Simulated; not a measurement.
Bh I, 107 electrons, occupied as [Rn] 5f14 6d5 7s2.

Calculated with a radial shooting solver on a logarithmic mesh with Libxc functionals: scalar-relativistic Kohn-Sham, Slater X-alpha with alpha = 0.827, spin-polarised, spherical densities, finite nucleus; open shells are filled with parallel spins first (spin-orbit coupling, left out, can overturn this in heavy ions); Fermi nuclear charge, rms radius 5.97 fm (estimated from 0.836 A^(1/3) + 0.57 fm).

Energy parts (Ry):
part                    energy
total              -83186.9393
kinetic            106071.6644
electron-nucleus  -217936.6168
Hartree             30157.7030
exchange            -1479.6898

Orbitals (lengths in bohr, moments of r in powers of bohr):
[
 {"orbital": "1s up", "occ.": "1", "eigenvalue (Ry)": "-12500.36", "<r^2>": "0.0001648", "<1/r>": "166.8", "<r>": "0.01069", "<r^4>": "8.296e-08"},
 {"orbital": "1s down", "occ.": "1", "eigenvalue (Ry)": "-12500.36", "<r^2>": "0.0001648", "<1/r>": "166.8", "<r>": "0.01069", "<r^4>": "8.296e-08"},
 {"orbital": "2s up", "occ.": "1", "eigenvalue (Ry)": "-2492.347", "<r^2>": "0.002409", "<1/r>": "39.45", "<r>": "0.04480", "<r^4>": "0.00001040"},
 {"orbital": "2s down", "occ.": "1", "eigenvalue (Ry)": "-2492.337", "<r^2>": "0.002409", "<1/r>": "39.45", "<r>": "0.04480", "<r^4>": "0.00001040"},
 {"orbital": "2p up", "occ.": "3", "eigenvalue (Ry)": "-1933.423", "<r^2>": "0.002391", "<1/r>": "29.50", "<r>": "0.04406", "<r^4>": "0.00001154"},
 {"orbital": "2p down", "occ.": "3", "eigenvalue (Ry)": "-1933.414", "<r^2>": "0.002391", "<1/r>": "29.50", "<r>": "0.04406", "<r^4>": "0.00001154"},
 {"orbital": "3s up", "occ.": "1", "eigenvalue (Ry)": "-659.9932", "<r^2>": "0.01555", "<1/r>": "14.23", "<r>": "0.1164", "<r^4>": "0.0003670"},
 {"orbital": "3s down", "occ.": "1", "eigenvalue (Ry)": "-659.9896", "<r^2>": "0.01555", "<1/r>": "14.23", "<r>": "0.1164", "<r^4>": "0.0003670"},
 {"orbital": "3p up", "occ.": "3", "eigenvalue (Ry)": "-509.6328", "<r^2>": "0.01802", "<1/r>": "11.52", "<r>": "0.1245", "<r^4>": "0.0005083"},
 {"orbital": "3p down", "occ.": "3", "eigenvalue (Ry)": "-509.6292", "<r^2>": "0.01802", "<1/r>": "11.52", "<r>": "0.1245", "<r^4>": "0.0005083"},
 {"orbital": "3d up", "occ.": "5", "eigenvalue (Ry)": "-409.1072", "<r^2>": "0.01526", "<1/r>": "10.46", "<r>": "0.1144", "<r^4>": "0.0004039"},
 {"orbital": "3d down", "occ.": "5", "eigenvalue (Ry)": "-409.1007", "<r^2>": "0.01526", "<1/r>": "10.46", "<r>": "0.1144", "<r^4>": "0.0004039"},
 {"orbital": "4s up", "occ.": "1", "eigenvalue (Ry)": "-183.5570", "<r^2>": "0.06968", "<1/r>": "6.245", "<r>": "0.2484", "<r^4>": "0.006914"},
 {"orbital": "4s down", "occ.": "1", "eigenvalue (Ry)": "-183.5490", "<r^2>": "0.06968", "<1/r>": "6.245", "<r>": "0.2484", "<r^4>": "0.006914"},
 {"orbital": "4p up", "occ.": "3", "eigenvalue (Ry)": "-134.7110", "<r^2>": "0.08588", "<1/r>": "5.206", "<r>": "0.2751", "<r^4>": "0.01066"},
 {"orbital": "4p down", "occ.": "3", "eigenvalue (Ry)": "-134.7031", "<r^2>": "0.08588", "<1/r>": "5.206", "<r>": "0.2751", "<r^4>": "0.01065"},
 {"orbital": "4d up", "occ.": "5", "eigenvalue (Ry)": "-96.36593", "<r^2>": "0.09246", "<1/r>": "4.677", "<r>": "0.2837", "<r^4>": "0.01294"},
 {"orbital": "4d down", "occ.": "5", "eigenvalue (Ry)": "-96.35683", "<r^2>": "0.09245", "<1/r>": "4.677", "<r>": "0.2837", "<r^4>": "0.01294"},
 {"orbital": "4f up", "occ.": "7", "eigenvalue (Ry)": "-59.40041", "<r^2>": "0.08466", "<1/r>": "4.331", "<r>": "0.2707", "<r^4>": "0.01215"},
 {"orbital": "4f down", "occ.": "7", "eigenvalue (Ry)": "-59.39216", "<r^2>": "0.08465", "<1/r>": "4.332", "<r>": "0.2707", "<r^4>": "0.01214"},
 {"orbital": "5s up", "occ.": "1", "eigenvalue (Ry)": "-45.17929", "<r^2>": "0.2737", "<1/r>": "2.941", "<r>": "0.4947", "<r^4>": "0.1041"},
 {"orbital": "5s down", "occ.": "1", "eigenvalue (Ry)": "-45.16210", "<r^2>": "0.2737", "<1/r>": "2.941", "<r>": "0.4947", "<r^4>": "0.1041"},
 {"orbital": "5p up", "occ.": "3", "eigenvalue (Ry)": "-29.09748", "<r^2>": "0.3612", "<1/r>": "2.446", "<r>": "0.5673", "<r^4>": "0.1842"},
 {"orbital": "5p down", "occ.": "3", "eigenvalue (Ry)": "-29.08145", "<r^2>": "0.3611", "<1/r>": "2.445", "<r>": "0.5673", "<r^4>": "0.1840"},
 {"orbital": "5d up", "occ.": "5", "eigenvalue (Ry)": "-15.43487", "<r^2>": "0.4727", "<1/r>": "2.075", "<r>": "0.6457", "<r^4>": "0.3309"},
 {"orbital": "5d down", "occ.": "5", "eigenvalue (Ry)": "-15.41551", "<r^2>": "0.4717", "<1/r>": "2.076", "<r>": "0.6451", "<r^4>": "0.3287"},
 {"orbital": "5f up", "occ.": "7", "eigenvalue (Ry)": "-2.89906", "<r^2>": "0.8008", "<1/r>": "1.589", "<r>": "0.8235", "<r^4>": "1.165"},
 {"orbital": "5f down", "occ.": "7", "eigenvalue (Ry)": "-2.84351", "<r^2>": "0.7799", "<1/r>": "1.602", "<r>": "0.8144", "<r^4>": "1.083"},
 {"orbital": "6s up", "occ.": "1", "eigenvalue (Ry)": "-7.37713", "<r^2>": "1.228", "<1/r>": "1.286", "<r>": "1.049", "<r^4>": "2.143"},
 {"orbital": "6s down", "occ.": "1", "eigenvalue (Ry)": "-7.26114", "<r^2>": "1.207", "<1/r>": "1.298", "<r>": "1.040", "<r^4>": "2.061"},
 {"orbital": "6p up", "occ.": "3", "eigenvalue (Ry)": "-3.40945", "<r^2>": "1.978", "<1/r>": "0.9823", "<r>": "1.327", "<r^4>": "5.808"},
 {"orbital": "6p down", "occ.": "3", "eigenvalue (Ry)": "-3.19234", "<r^2>": "1.920", "<1/r>": "1.000", "<r>": "1.307", "<r^4>": "5.476"},
 {"orbital": "6d up", "occ.": "5", "eigenvalue (Ry)": "-0.48129", "<r^2>": "5.145", "<1/r>": "0.6149", "<r>": "2.093", "<r^4>": "48.57"},
 {"orbital": "6d down", "occ.": "0", "eigenvalue (Ry)": "-0.18879", "<r^2>": "6.421", "<1/r>": "0.5886", "<r>": "2.276", "<r^4>": "96.22"},
 {"orbital": "7s up", "occ.": "1", "eigenvalue (Ry)": "-0.65181", "<r^2>": "8.485", "<1/r>": "0.4604", "<r>": "2.743", "<r^4>": "110.6"},
 {"orbital": "7s down", "occ.": "1", "eigenvalue (Ry)": "-0.40163", "<r^2>": "10.55", "<1/r>": "0.4179", "<r>": "3.031", "<r^4>": "185.9"}
]

The highest occupied level is 7s down at -5.465 eV. Spin moment in Bohr magnetons: 5. The spin density at the nucleus is 31.0 e/bohr^3 (1s -0.5, 2s -7.2, 3s 2.5, 4s 2.3, 5s 1.1, 6s -179.2, 7s 212.1). For comparison, the ionisation energy in NIST's Atomic Spectra Database is 7.7 eV (semi-empirical). In exact Kohn-Sham theory the highest level is minus the ionisation energy, but local and semilocal functionals leave it too shallow, through self-interaction and a potential that decays too fast; potentials with the right tail come closer.

Timing: the run behind this took 0.46 s of wall time on one thread (processor not recorded).
